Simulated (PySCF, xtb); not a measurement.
C2HCl2, SMILES Cl[C]=CCl (connectivity only; charge and spin as stated), charge +1, multiplicity 1.

Harmonic wavenumbers (cm⁻¹) from GFN2-xTB (xtb) at its own minimum, in rising order: 112, 264, 419, 580, 654, 872, 949, 1845, 2799.

### Question
What does PBE0-D3(BJ)/def2-SVP (PySCF 2.14.0) give at its own minimum? (An estimate is asked for; the answer gives what the named calculation found.)

### Answer
84, 263, 494, 730, 737, 937, 1150, 1880, 3095. Paired by order, the mean absolute difference is 103 cm⁻¹ and the zero-point energies are 12.1 and 13.4 kcal/mol.
